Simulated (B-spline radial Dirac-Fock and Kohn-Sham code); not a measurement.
Binding energies of Ac⁸²⁺

System: the Ac⁸²⁺ ion, configuration 1s2 2s2 2p3; nuclear rms radius 5.6697 fm (A = 227).

The run's input, task.json:

```json
{"items": [{
  "Z": 89,
  "q": 82,
  "cfg": [[1, 0, 2], [2, 0, 2], [2, 1, 3]],
  "A": 227,
  "rrms": 5.6697,
  "do": ["binding"]
}]}
```

Run with: `python xray_run.py task.json out`

Level of theory: Dirac-Fock (average of configuration) total-energy differences with a finite nucleus, the Breit interaction including its frequency dependence, and self-energy and vacuum-polarisation corrections; an atomic code on a B-spline grid. Electron correlation is not included. Energies are counted from the vacuum level.

All terms are in eV, carry their sign (relaxation lowers the binding energy) and add up to the binding energy; ⟨r⟩ is the mean radius of the orbital in the initial state.

| subshell | −ε (Koopmans) | relaxation | Gaunt | retardation | self-energy | vacuum polarisation | binding energy | ⟨r⟩ (bohr) |
| --- | --- | --- | --- | --- | --- | --- | --- | --- |
| K | 117406.4 | -17.06 | -388.39 | 21.36 | -301.77 | 71.76 | 116792.3 | 0.014 |
| L1 | 28724.1 | -1.75 | -46.77 | 3.41 | -51.42 | 11.65 | 28639.2 | 0.058 |
| L2,3 | 25977.5 | -2.03 | -56.70 | 12.02 | -5.57 | 0.35 | 25925.6 | 0.056 |

For the deepest level, K (1s), the Breit terms make up -0.314 % of the binding energy, QED -0.197 % and orbital relaxation -0.015 %.

Going to the tabulated ground configuration of the next ion removes an electron from L2,3 (2p), computed at 25925.6 eV. NIST lists 24760 ± 170 eV as the ionisation energy of this species (theoretical), -1165.60 eV from the computed value. Where a p, d or f shell is open in either ion the computed value averages over both j values and all terms, while the table refers to the lowest levels; that difference holds spin-orbit splitting (largest in heavy or highly charged ions), term energies where several electrons share open shells, and correlation, and it can reach 10 % or more.
